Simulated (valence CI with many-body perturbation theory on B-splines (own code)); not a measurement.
# Forbidden lines of Md18+

Level of theory: relativistic CI+MBPT: five valence electrons over a frozen Dirac-Fock core [Xe] 4f14 5d10, radial functions for each j: 7 s, 7 p, 7 d, 7 f, 4 g, 2 h, with the one-electron correlation potential Σ1, the two-electron term Σ2, the three-electron term Σ3, Breit, model QED; selected CI, second order for the rest, scaled by the run's own slope (own B-spline code, finite nucleus).

No measured levels were compared; by estimate terms of the open shell hold to a few per cent of their energy, and close levels can change places; configurations with another count of f electrons can be misplaced by thousands of cm⁻¹. Among the levels kept, up to 1400 cm⁻¹ of a level comes from second order outside the variational space, and about a tenth of that is noise between levels of different J, which matters for small intervals.

Lines 1 to 50 of 120 in falling wavelength, among levels below 37.399 eV, chosen from the decays that carry over 1 % of a level's rate. Wavelengths and rates use the calculated energies, so an error of 2000 cm⁻¹ moves a line at 1134 nm by 23 % and its rate by three times that or more. S is in atomic units (e²a₀⁴ for E2 and M2, e²a₀⁶ for E3), for M1 in squared Bohr magnetons. Weak lines are less certain than strong ones. Lines between different terms over intervals too small for the method are left out, as are lines whose strength nearly cancels. Where a level lies close to another of its J and parity, the split of strength between their lines is uncertain.

Levels are named by their leading jj configuration (3d3/2^4 stands for four electrons in 3d with j = 3/2), which in mixed levels can hold well under half, so a name can repeat and another be missing. Letters in brackets count levels of one name in rising energy.

| λ vac (nm) | Upper | Lower | Type | A (s⁻¹) | S (a.u.) |
| --- | --- | --- | --- | --- | --- |
| 1417 | (5f5/2^2 5f7/2 6s^2) J=7/2 [a] | (5f5/2^2 5f7/2 6s^2) J=9/2 | M1 | 4.74e+00 | 4.00e+00 |
| 1134 | (5f5/2^2 5f7/2 6s^2) J=3/2 [a] | (5f5/2^3 6s^2) J=5/2 | M1 | 1.86e+00 | 4.03e-01 |
| 1081 | (5f5/2 5f7/2^2 6s^2) J=1/2 | (5f5/2 5f7/2^2 6s^2) J=3/2 [a] | M1 | 9.54e+00 | 8.93e-01 |
| 1034 | (5f5/2 5f7/2^2 6s^2) J=9/2 [a] | (5f5/2^2 5f7/2 6s^2) J=7/2 [b] | M1 | 1.50e+01 | 6.15e+00 |
| 1022 | (5f5/2^2 5f7/2 6s^2) J=5/2 [a] | (5f5/2^3 6s^2) J=5/2 | M1 | 5.37e+00 | 1.27e+00 |
| 985.7 | (5f5/2 5f7/2^2 6s^2) J=15/2 | (5f5/2 5f7/2^2 6s^2) J=13/2 [a] | M1 | 7.15e+00 | 4.06e+00 |
| 955.2 | (5f5/2^2 5f7/2 6s^2) J=15/2 | (5f5/2^2 5f7/2 6s^2) J=13/2 | M1 | 2.03e+01 | 1.05e+01 |
| 928.9 | (5f5/2^2 6s^2 6p1/2) J=9/2 | (5f5/2^2 5f7/2 6s^2) J=7/2 [a] | M1 | 6.71e-01 | 2.00e-01 |
| 875.8 | (5f5/2^2 5f7/2 6s^2) J=9/2 | (5f5/2^2 5f7/2 6s^2) J=11/2 [a] | M1 | 9.36e+00 | 2.33e+00 |
| 871.0 | (5f5/2^2 6s^2 6p1/2) J=5/2 | (5f5/2^2 5f7/2 6s^2) J=5/2 [b] | M1 | 8.57e-01 | 1.26e-01 |
| 816.9 | (5f5/2^3 6s^2) J=5/2 | (5f5/2^3 6s^2) J=3/2 | M1 | 4.86e+00 | 5.90e-01 |
| 811.0 | (5f5/2 5f7/2^2 6s^2) J=11/2 [a] | (5f5/2 5f7/2^2 6s^2) J=13/2 [a] | M1 | 3.95e+00 | 9.37e-01 |
| 773.4 | (5f5/2 5f7/2^2 6s^2) J=3/2 [a] | (5f5/2^2 5f7/2 6s^2) J=5/2 [b] | M1 | 1.92e+01 | 1.32e+00 |
| 761.9 | (5f5/2 5f7/2^2 6s^2) J=11/2 [b] | (5f5/2 5f7/2^2 6s^2) J=9/2 [b] | M1 | 2.66e+01 | 5.23e+00 |
| 760.6 | (5f5/2 5f7/2^2 6s^2) J=13/2 [b] | (5f5/2 5f7/2^2 6s^2) J=11/2 [a] | M1 | 5.61e+00 | 1.28e+00 |
| 719.4 | (5f5/2 5f7/2^2 6s^2) J=9/2 [c] | (5f5/2 5f7/2^2 6s^2) J=7/2 [a] | M1 | 4.23e+00 | 5.84e-01 |
| 702.6 | (5f5/2^2 5f7/2 6s^2) J=13/2 | (5f5/2^2 5f7/2 6s^2) J=11/2 [a] | M1 | 8.75e+01 | 1.58e+01 |
| 665.6 | (5f5/2 5f7/2^2 6s^2) J=7/2 [b] | (5f5/2 5f7/2^2 6s^2) J=9/2 [b] | M1 | 2.22e+00 | 1.94e-01 |
| 659.3 | (5f5/2^2 5f7/2 6s^2) J=3/2 [b] | (5f5/2^2 5f7/2 6s^2) J=5/2 [a] | M1 | 1.17e+01 | 4.96e-01 |
| 648.2 | (5f5/2 5f7/2^2 6s^2) J=11/2 [a] | (5f5/2^2 5f7/2 6s^2) J=11/2 [b] | M1 | 1.13e+01 | 1.36e+00 |
| 625.9 | (5f5/2^2 5f7/2 6s^2) J=5/2 [b] | (5f5/2^2 5f7/2 6s^2) J=5/2 [a] | M1 | 8.60e+00 | 4.69e-01 |
| 619.9 | (5f5/2^2 5f7/2 6s^2) J=3/2 [b] | (5f5/2^2 5f7/2 6s^2) J=3/2 [a] | M1 | 4.61e+01 | 1.63e+00 |
| 606.2 | (5f5/2^2 5f7/2 6s^2) J=11/2 [b] | (5f5/2^2 5f7/2 6s^2) J=13/2 | M1 | 9.86e+00 | 9.77e-01 |
| 605.8 | (5f5/2 5f7/2^2 6s^2) J=9/2 [a] | (5f5/2^2 5f7/2 6s^2) J=7/2 [a] | M1 | 5.63e+00 | 4.64e-01 |
| 601.6 | (5f5/2 5f7/2^2 6s^2) J=7/2 [a] | (5f5/2^2 5f7/2 6s^2) J=7/2 [b] | M1 | 9.73e+00 | 6.28e-01 |
| 596.7 | (5f5/2 5f7/2^2 6s^2) J=9/2 [b] | (5f5/2^2 5f7/2 6s^2) J=7/2 [b] | M1 | 4.26e+01 | 3.36e+00 |
| 577.4 | (5f5/2^2 5f7/2 6s^2) J=1/2 | (5f5/2^2 5f7/2 6s^2) J=3/2 [a] | M1 | 2.22e+01 | 3.17e-01 |
| 561.0 | (5f5/2^2 6s^2 6p1/2) J=9/2 | (5f5/2^2 5f7/2 6s^2) J=9/2 | M1 | 1.09e+01 | 7.11e-01 |
| 538.0 | (5f5/2^2 5f7/2 6s^2) J=7/2 [b] | (5f5/2^3 6s^2) J=5/2 | M1 | 1.98e+02 | 9.14e+00 |
| 536.0 | (5f5/2^2 6s^2 6p1/2) J=5/2 | (5f5/2^2 5f7/2 6s^2) J=7/2 [b] | M1 | 2.05e+00 | 7.02e-02 |
| 518.9 | (5f5/2 5f7/2^2 6s^2) J=15/2 | (5f5/2^2 5f7/2 6s^2) J=15/2 | M1 | 1.13e+02 | 9.36e+00 |
| 517.8 | (5f5/2^2 5f7/2 6s^2) J=11/2 [b] | (5f5/2^2 5f7/2 6s^2) J=9/2 | M1 | 3.17e+01 | 1.96e+00 |
| 510.4 | (5f5/2 5f7/2^2 6s^2) J=13/2 [a] | (5f5/2^2 5f7/2 6s^2) J=13/2 | M1 | 5.38e+01 | 3.71e+00 |
| 496.9 | (5f5/2 5f7/2^2 6s^2) J=5/2 [a] | (5f5/2^2 5f7/2 6s^2) J=3/2 [b] | M1 | 4.52e+01 | 1.23e+00 |
| 494.7 | (5f5/2 5f7/2^2 6s^2) J=11/2 [b] | (5f5/2 5f7/2^2 6s^2) J=9/2 [a] | M1 | 4.06e+01 | 2.19e+00 |
| 492.3 | (5f5/2^2 6s^2 6p1/2) J=3/2 | (5f5/2^2 5f7/2 6s^2) J=1/2 | M1 | 4.65e+01 | 8.23e-01 |
| 483.4 | (5f5/2^2 6s^2 6p1/2) J=3/2 | (5f5/2^2 5f7/2 6s^2) J=5/2 [b] | M1 | 7.73e+00 | 1.29e-01 |
| 479.7 | (5f5/2^2 6s^2 6p1/2) J=7/2 | (5f5/2^2 5f7/2 6s^2) J=7/2 [b] | M1 | 4.26e+00 | 1.40e-01 |
| 479.5 | (5f5/2 5f7/2^2 6s^2) J=9/2 [c] | (5f5/2 5f7/2^2 6s^2) J=9/2 [a] | M1 | 9.88e+01 | 4.04e+00 |
| 474.8 | (5f5/2^2 5f7/2 6s^2) J=3/2 [a] | (5f5/2^3 6s^2) J=3/2 | M1 | 1.59e+02 | 2.52e+00 |
| 470.1 | (5f5/2 5f7/2 6s^2 6p1/2) J=9/2 [a] | (5f5/2 5f7/2^2 6s^2) J=7/2 [a] | M1 | 7.16e+01 | 2.76e+00 |
| 465.1 | (5f5/2^2 6s^2 6p1/2) J=3/2 | (5f5/2^2 5f7/2 6s^2) J=3/2 [b] | M1 | 4.23e+01 | 6.31e-01 |
| 458.6 | (5f5/2 5f7/2^2 6s^2) J=1/2 | (5f5/2^2 5f7/2 6s^2) J=1/2 | M1 | 2.24e+01 | 1.60e-01 |
| 454.0 | (5f5/2^2 5f7/2 6s^2) J=5/2 [a] | (5f5/2^3 6s^2) J=3/2 | M1 | 1.86e+02 | 3.87e+00 |
| 452.3 | (5f5/2^2 5f7/2 6s^2) J=11/2 [a] | (5f5/2^3 6s^2) J=9/2 | M1 | 3.65e+02 | 1.50e+01 |
| 452.2 | (5f5/2 5f7/2^2 6s^2) J=7/2 [b] | (5f5/2 5f7/2^2 6s^2) J=9/2 [a] | M1 | 5.13e+00 | 1.41e-01 |
| 434.9 | (5f5/2 5f7/2^2 6s^2) J=1/2 | (5f5/2^2 5f7/2 6s^2) J=3/2 [b] | M1 | 1.76e+02 | 1.07e+00 |
| 426.3 | (5f5/2 5f7/2^2 6s^2) J=7/2 [a] | (5f5/2^2 5f7/2 6s^2) J=7/2 [a] | M1 | 6.28e+01 | 1.44e+00 |
| 424.4 | (5f5/2 5f7/2^2 6s^2) J=9/2 [a] | (5f5/2^2 5f7/2 6s^2) J=9/2 | M1 | 7.29e+01 | 2.07e+00 |
| 423.8 | (5f5/2 5f7/2^2 6s^2) J=9/2 [b] | (5f5/2^2 5f7/2 6s^2) J=7/2 [a] | M1 | 1.23e+02 | 3.48e+00 |

The run behind this took 27 min of wall time on one thread of Intel Xeon at 2.3 GHz. The host was shared, so the time is rough.
